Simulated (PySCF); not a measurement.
## `C1[C@@](C)(O)C[AsH]C1`, C5H11AsO

Geometry (Å), atoms numbered from 1 in this order:
```xyz
18

C    -1.9567   -0.2818    0.2573
C    -0.4919    0.1481    0.1497
O    -0.1660    1.0465    1.1982
C     0.4552   -1.0589    0.1785
C     1.8820   -0.5548   -0.0295
As    1.7749    1.0491   -1.2171
C    -0.1957    0.8962   -1.1437
H    -2.1266   -0.8243    1.1872
H    -2.2281   -0.9271   -0.5743
H    -2.6006    0.5950    0.2459
H    -0.3325    0.6113    2.0406
H     0.3582   -1.6026    1.1227
H     0.1700   -1.7369   -0.6294
H     2.5069   -1.3344   -0.4729
H     2.3364   -0.2671    0.9197
H     1.8483    2.0497   -0.0990
H    -0.5618    0.3260   -2.0015
H    -0.6806    1.8722   -1.1439
```

Theory: TDDFT BHandHLYP/def2-SVPD circular dichroism and optical rotation, one conformer, gas phase (PySCF). Geometry: GFN2-xTB.

The molecule is flexible and this is one conformer; a measurement averages over conformers. The calculation is non-relativistic, which matters for the atoms heavier than Zn. States above about 7.6 eV (minus the energy of the highest occupied orbital) lie near or above the ionisation threshold and depend on the basis.

Draw the ECD and absorption spectra from the lowest 12 states, each a Gaussian of half-width 0.35 eV at 1/e height.


| E (eV) | λ (nm) | Δε (L mol⁻¹ cm⁻¹) | ε (L mol⁻¹ cm⁻¹) |
| --- | --- | --- | --- |
| 5.68 | 218 | -0.38 | 443 |
| 5.83 | 213 | -1.31 | 1380 |
| 5.98 | 207 | -3.25 | 3040 |
| 6.13 | 202 | -5.70 | 4790 |
| 6.28 | 197 | -7.04 | 5370 |
| 6.43 | 193 | -6.08 | 4390 |
| 6.58 | 188 | -3.49 | 3010 |
| 6.73 | 184 | -0.65 | 2940 |
| 6.88 | 180 | +1.98 | 4890 |
| 7.03 | 176 | +4.15 | 7710 |
| 7.18 | 173 | +4.49 | 9180 |
| 7.33 | 169 | +2.18 | 8210 |
| 7.48 | 166 | -1.22 | 5890 |
| 7.63 | 162 | -4.29 | 4000 |
| 7.78 | 159 | -7.52 | 3540 |
| 7.93 | 156 | -9.40 | 4890 |
| 8.08 | 153 | -6.16 | 7890 |
| 8.23 | 151 | +1.59 | 11000 |

Δε uses R in velocity form, ε uses f in length form. Only the states computed contribute, so the short-wavelength end is incomplete.

A run of the PySCF calculation behind this (18 atoms in its input) took 2 min of wall time on one thread of Arm Neoverse V1, with a peak memory of 1.1 GiB. The host was shared, so the time is rough.
